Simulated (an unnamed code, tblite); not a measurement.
Removing and adding an electron: GaEt2H (C₄H₁₁Ga). The state is a singlet with charge 0. Geometry: PBE-D4/def2-SVP. The unnamed code, gas phase; energy differences of separate SCF runs; the oxidised species was run as a doublet alone; the reduced species was run as a doublet alone.

Cartesian coordinates in Å:
```
Ga 0.2384 0.3484 -0.0191
C -1.6966 0.4690 -0.4850
C -2.3116 1.8738 -0.4572
H -2.2573 -0.2326 0.1719
H -1.7809 0.0252 -1.5051
H -3.3739 1.8781 -0.7859
H -2.2879 2.3146 0.5614
H -1.7626 2.5771 -1.1181
C 1.0771 -1.3834 0.5033
C 2.6093 -1.4330 0.4568
H 0.6260 -2.1884 -0.1186
H 0.7094 -1.5893 1.5362
H 3.0130 -2.4053 0.8149
H 2.9959 -1.2833 -0.5730
H 3.0665 -0.6390 1.0839
H 1.1351 1.6681 -0.0664
```

The xTB rows come from tblite. Correlated methods freeze 13 core orbitals; core or outer-core shells of Ga are correlated, in sets that lack core-valence functions. The rows differ in basis, and correlated rows in double-zeta sets carry the largest basis error.

```json
{"level": "GFN1-xTB", "−HOMO (eV)": "10.72", "vertical IE (eV)": "13.34", "−LUMO (eV)": "4.79", "vertical EA (eV)": "–", "HOMO–LUMO gap (eV)": "5.93", "IE − EA (eV)": "–", "remarks": "–"}
{"level": "GFN2-xTB", "−HOMO (eV)": "10.09", "vertical IE (eV)": "12.71", "−LUMO (eV)": "5.40", "vertical EA (eV)": "2.69", "HOMO–LUMO gap (eV)": "4.70", "IE − EA (eV)": "10.02", "remarks": "–"}
{"level": "HF/def2-SVP", "−HOMO (eV)": "–", "vertical IE (eV)": "8.52", "−LUMO (eV)": "–", "vertical EA (eV)": "–", "HOMO–LUMO gap (eV)": "–", "IE − EA (eV)": "–", "remarks": "spin-contaminated (⟨S²⟩ 0.83) (+1 doublet)"}
{"level": "PBE-D4/def2-TZVP", "−HOMO (eV)": "5.87", "vertical IE (eV)": "8.60", "−LUMO (eV)": "1.81", "vertical EA (eV)": "–", "HOMO–LUMO gap (eV)": "4.05", "IE − EA (eV)": "–", "remarks": "–"}
{"level": "PBE-D4/def2-TZVPD", "−HOMO (eV)": "5.88", "vertical IE (eV)": "–", "−LUMO (eV)": "1.84", "vertical EA (eV)": "-0.30", "HOMO–LUMO gap (eV)": "4.04", "IE − EA (eV)": "–", "remarks": "HOMO above zero (-1 doublet)"}
{"level": "PBE0-D4/def2-TZVP", "−HOMO (eV)": "7.04", "vertical IE (eV)": "8.87", "−LUMO (eV)": "1.00", "vertical EA (eV)": "–", "HOMO–LUMO gap (eV)": "6.04", "IE − EA (eV)": "–", "remarks": "–"}
{"level": "PBE0-D4/def2-TZVPD", "−HOMO (eV)": "7.04", "vertical IE (eV)": "–", "−LUMO (eV)": "1.03", "vertical EA (eV)": "-0.38", "HOMO–LUMO gap (eV)": "6.02", "IE − EA (eV)": "–", "remarks": "HOMO above zero (-1 doublet)"}
{"level": "CAM-B3LYP-D4/def2-TZVP", "−HOMO (eV)": "8.36", "vertical IE (eV)": "9.09", "−LUMO (eV)": "0.14", "vertical EA (eV)": "–", "HOMO–LUMO gap (eV)": "8.22", "IE − EA (eV)": "–", "remarks": "–"}
{"level": "CAM-B3LYP-D4/def2-TZVPD", "−HOMO (eV)": "8.36", "vertical IE (eV)": "–", "−LUMO (eV)": "0.18", "vertical EA (eV)": "-0.44", "HOMO–LUMO gap (eV)": "8.19", "IE − EA (eV)": "–", "remarks": "HOMO above zero (-1 doublet)"}
{"level": "MP2/def2-SVP", "−HOMO (eV)": "–", "vertical IE (eV)": "9.21", "−LUMO (eV)": "–", "vertical EA (eV)": "–", "HOMO–LUMO gap (eV)": "–", "IE − EA (eV)": "–", "remarks": "spin-contaminated (⟨S²⟩ 0.83) (+1 doublet)"}
{"level": "CCSD/def2-SVP", "−HOMO (eV)": "–", "vertical IE (eV)": "9.09", "−LUMO (eV)": "–", "vertical EA (eV)": "–", "HOMO–LUMO gap (eV)": "–", "IE − EA (eV)": "–", "remarks": "spin-contaminated (⟨S²⟩ 0.83) (+1 doublet)"}
{"level": "CCSD(T)/def2-SVP", "−HOMO (eV)": "–", "vertical IE (eV)": "9.07", "−LUMO (eV)": "–", "vertical EA (eV)": "–", "HOMO–LUMO gap (eV)": "–", "IE − EA (eV)": "–", "remarks": "spin-contaminated (⟨S²⟩ 0.83) (+1 doublet)"}
```

   A HOMO above zero means that the electron is unbound at that level or that self-interaction error raises the level; the energy of removing that electron tells which. Raw xTB energy differences between charge states are shifted by several eV; the methods need an empirical correction for them. A negative affinity means that the extra electron isn't bound; its size then hangs on the basis.

Time and hardware: timed runs behind this (inputs of 16 atoms), on AMD EPYC 7R13. Among them: PBE-D4/def2-TZVPD single point in the unnamed code (2 runs), 3.6 to 4.5 s each on one NVIDIA H100 GPU, with 2 threads; CAM-B3LYP-D4/def2-TZVPD single point in the unnamed code (2 runs), 3.2 to 5.5 s each on one NVIDIA H100 GPU, with 2 threads; PBE-D4/def2-TZVP single point in the unnamed code (2 runs), 3.1 to 6.5 s each on 2 threads; CAM-B3LYP-D4/def2-TZVP single point in the unnamed code (2 runs), 6.5 to 16 s each on 2 threads; PBE0-D4/def2-TZVP single point in the unnamed code (2 runs), 8 to 20 s each on 2 threads. The hosts and some GPUs were shared with other jobs. The unnamed code was a development build.
